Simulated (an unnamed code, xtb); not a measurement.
Final energies of [H5O4Si]+ (drawn as O[Si](O)(O)[OH2+]), multiplicity 1 in kcal/mol relative to the start "torsions set: O1-Si2-O5-H9 = 0 deg, O5-Si2-O3-H7 = -60 deg", each level at its own relaxed geometry (xtb for GFN2-xTB, else the unnamed code in def2-TZVP; the unnamed code runs restricted). A few starts can't show that the lowest structure is among them.

The structure taken as zero, at PBE0/def2-TZVP:

```xyz
10

O      0.0961    -0.8014     1.4298
Si     0.3095    -0.1268     0.0024
O      0.4551    -1.0338    -1.2936
O      1.1856     1.1983    -0.0710
O     -1.3805     0.5070    -0.0933
H      0.7619    -0.8589     2.1193
H      0.2201    -1.9638    -1.3455
H      1.9001     1.3284    -0.7003
H     -1.8818     0.6197     0.7295
H     -1.6661     1.1314    -0.7772
```
Charge +1, spin multiplicity 1.

| start | ends at PBE0 as | GFN2-xTB | PBE | PBE0 |
|---|---|---|---|---|
| torsions set: O1-Si2-O5-H9 = 0 deg, O5-Si2-O3-H7 = -60 deg | same bonds (C1) | 0.0 | 0.0 | 0.0 |
| flat 2D drawing taken as the geometry | complex of H3O3Si + H2O (closest contact O···H 1.4 Å, total charge +1), O.O[Si](O)=[OH+] (Cs) | 12.7 | 21.9 | 26.5 |

flat 2D drawing taken as the geometry at PBE0: The run left the plane of its flat start without a push: numerical noise or an electronic solution of lower symmetry broke it.
flat 2D drawing taken as the geometry at PBE0: Which piece holds the charge is not read from the run.
flat 2D drawing taken as the geometry at PBE0: Distances between the pieces and their soft modes are only loosely converged.
